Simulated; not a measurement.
Input:

Input:
```yaml
crystal:
  periodic: [false, false, false]
  atoms:
    - {symbol: As, position_ang: [0.00000000, 0.00000000, 0.00000000]}
basis:
  gaussian:
    orbitals: aug-cc-pVDZ
total_charge: 1
magnetization: {spin_polarized: true, initial_magnetization: 2}
correlation: {method: ccsd_t, electrons: outside_noble_gas}
scf: {lower_state_search: full}
```

Problem. Predict the final energy.

Solution. -2233.88135 Eh (CCSD(T)/aug-cc-pVDZ). The basis has 36 functions.
